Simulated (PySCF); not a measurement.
In(Cl)2(Me)(SH2) (CH5Cl2InS), SMILES S.[Cl][In]([Cl])[CH3] (of its parts, which are bonded in the computed structure), neutral, multiplicity 1. Atoms are numbered in the order given.

```xyz
10

In     0.2341     0.2077    -0.3538
Cl     0.6505     1.8385     1.3246
Cl     1.1726    -1.9090     0.2892
C     -0.2498     0.6630    -2.4081
H      0.6444     1.0685    -2.9013
H     -1.0541     1.4110    -2.4282
H     -0.5692    -0.2559    -2.9181
S     -2.2500    -0.7475     0.7297
H     -2.5450    -1.5260    -0.3387
H     -1.4378    -1.6951     1.2627
```
Charge 0, spin multiplicity 1.

Geometry optimised at B3LYP-D3(BJ)/def2-SVP. The structure was generated by enumeration; whether it is a known compound was not checked. The def2 effective core potentials stand for the cores of In; spin–orbit coupling is left out.

These are PySCF 2.14.0 with IEF-PCM-PBE0/def2-SVP values and carry that method's errors.

The values are the electrostatic part of the solvation free energy, E(continuum) − E(gas) at the gas-phase geometry, in a cavity of scaled van der Waals radii (PySCF's table); cavitation and dispersion terms are not included. A continuum can't describe solvent molecules that bind to the metal. In vacuum the orbital gap is 6.91 eV. The dipole moment in vacuum is 4.86 D.

Q: Estimate the values in water (ε = 78.36), chlorobenzene (ε = 5.70), cyclohexanone (ε = 15.62). (Estimate from the structure and the level; the computed values follow.)

A: 
| solvent | ε | ΔG(elec) (kcal/mol) | dipole (D) | gap (eV) |
|---|---|---|---|---|
| water | 78.36 | -11.0 | 6.30 | 6.94 |
| chlorobenzene | 5.70 | -8.3 | 5.94 | 6.97 |
| cyclohexanone | 15.62 | -10.1 | 6.18 | 6.95 |
